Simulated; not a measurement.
Reactions of CH6S2Si, SMILES `C[SiH2]SS`.

Computed with an electronic-structure code on PBE0-D4/def2-TZVP structures; ΔE is electronic, products minus reactants. CCSD(T)/CBS is the MP2 limit (def2-TZVPP, def2-QZVPP) plus CCSD(T) − MP2 in def2-TZVPP, frozen cores. This one scheme is used for every species. Functionals use def2-TZVPP. Elements past krypton have def2 core potentials. For As, Ge, Y outer-core shells are correlated without core-valence functions, which leaves a few kJ/mol of doubt a bond. Scalar relativity is left out up to krypton. Each species was taken in one conformer, which may not be the lowest.

```json
{"reaction": "`C[SiH2]SS` + `[NH2][GeH3]` → `C[SiH2][NH][GeH3]` + `SS`", "CCSD(T)/CBS(def2) (eV)": "0.04"}
{"reaction": "`C[SiH2]SS` + `N[PH][AlH2]` → `C[SiH2]N[PH][AlH2]` + `SS`", "CCSD(T)/CBS(def2) (eV)": "0.07"}
{"reaction": "`C[SiH2]SS` + `[CH3][AlH][O][SiH3]` → `[CH3][AlH][O][SiH2]C` + `[SiH3]SS`", "CCSD(T)/CBS(def2) (eV)": "0.01"}
{"reaction": "`C[SiH2]SS` + `O[SiH3]` → `C[SiH2][SiH2]O` + `SS`", "CCSD(T)/CBS(def2) (eV)": "0.77"}
{"reaction": "`C[SiH2]SS` + `[OH][Y]([OH])[OH]` → `C[O][Y]([OH])[OH]` + `[SiH3]SS`", "CCSD(T)/CBS(def2) (eV)": "1.08"}
{"reaction": "`C[SiH2]SS` + `BC[NH][GeH3]` → `BCN[SiH2]C` + `S[S][GeH3]`", "CCSD(T)/CBS(def2) (eV)": "-0.42"}
{"reaction": "`C[SiH2]SS` + `BS[SiH2]C` → `BS[SiH2][SiH2]C` + `CSS`", "CCSD(T)/CBS(def2) (eV)": "?"}
{"reaction": "`C[SiH2]SS` + `O[AsH][SiH3]` → `C[SiH2][AsH]O` + `[SiH3]SS`", "CCSD(T)/CBS(def2) (eV)": "?"}
{"reaction": "`C[SiH2]SS` + `C#C[SiH](F)F` → `C[SiH2][SiH](F)F` + `C#CSS`", "CCSD(T)/CBS(def2) (eV)": "1.61"}
{"reaction": "`C[SiH2]SS` + `C=C=CCC` → `C=C=C[SiH2]C` + `CCSS`", "CCSD(T)/CBS(def2) (eV)": "?"}
```

(1) Fill in the missing values. (An estimate is asked.)

Largest T1 diagnostic: 0.014, for `[OH][Y]([OH])[OH]`.

Results:

(1) The program gave: `C[SiH2]SS` + `BS[SiH2]C` → `BS[SiH2][SiH2]C` + `CSS`: +1.08 eV; `C[SiH2]SS` + `O[AsH][SiH3]` → `C[SiH2][AsH]O` + `[SiH3]SS`: +0.04 eV; `C[SiH2]SS` + `C=C=CCC` → `C=C=C[SiH2]C` + `CCSS`: +0.47 eV.

Wall-clock times of runs on species here (4 to 15 atoms): PBE0-D4/def2-TZVPP single point (27 runs), 0.65 to 11 s each on 2 to 4 threads; CCSD(T)/def2-QZVPP single point, 21 s on 2 threads; MP2/def2-QZVPP single point (26 runs), 4.3 to 55 s each on 2 to 4 threads; PBE0-D4/def2-TZVP relaxation (27 runs), 4.2 s to 2.6 min each on 2 to 4 threads; PBE0-D4/def2-TZVP vibrational analysis (22 runs), 11 s to 4.6 min each on 2 to 4 threads; CCSD(T)/def2-TZVPP single point (27 runs), 2.1 s to 18 min each on 2 to 4 threads. They ran on various AMD EPYC, Arm Neoverse and Intel Xeon processors (where recorded). Some hosts were shared with other jobs. The program was a development build.
